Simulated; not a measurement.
The gradient vanishes at this geometry of [CH2]+.

```xyz
3

C      0.0000     0.0000    -0.2423
H      1.0341     0.0000     0.1212
H     -1.0341     0.0000     0.1212
```
Charge +1, spin multiplicity 2.

Minimum or saddle, according to r2SCAN/cc-pVTZ, unrestricted as run?

Minimum. Harmonic wavenumbers (cm⁻¹): 916, 2990, 3244. At this point <S²> = 0.75.
